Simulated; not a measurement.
Basis-set extrapolation for C$_{2}$H$_{7}$AlBClO, SMILES `[CH3][Al]([CH3])[O]BCl` (PBE0-D4/def2-TZVP geometry, frozen core). Multiplicity 1, RHF reference.

|  | def2-TZVPP | def2-QZVPP |
| --- | --- | --- |
| HF | -881.042247 | -881.071102 |
| MP2 correlation | -0.959944 | -1.033245 |
| CCSD(T) correlation | -1.054905 | not run |

Energies in hartree. Use E(X) = E(∞) + A·exp(−7.88·√X) for Hartree–Fock and E(X) = E(∞) + B·X^(−2.97) for correlation, with X = 3 and 4, and add CCSD(T) minus MP2 of the smaller set to the MP2 limit.

Problem. What is the CCSD(T) energy at the basis-set limit?

Solution. HF limit: -881.071102 + (-0.028855) × 0.13774 = -881.07508. MP2 limit: -1.033245 + (-0.073301) × 0.74074 = -1.08754. Higher-order term: -1.054905 − (-0.959944) = -0.09496. Total: -882.25758 hartree, 100.7 kcal/mol below CCSD(T)/def2-TZVPP.

Wall times of runs on this molecule (13 atoms): PBE0-D4/def2-TZVPP single point, 2.1 s; PBE0-D4/def2-TZVP relaxation, 2.2 min. They ran on one NVIDIA H100 GPU, with 2 threads of AMD EPYC 7R13. The hosts and some GPUs were shared, so the times are rough. The program was a development build.
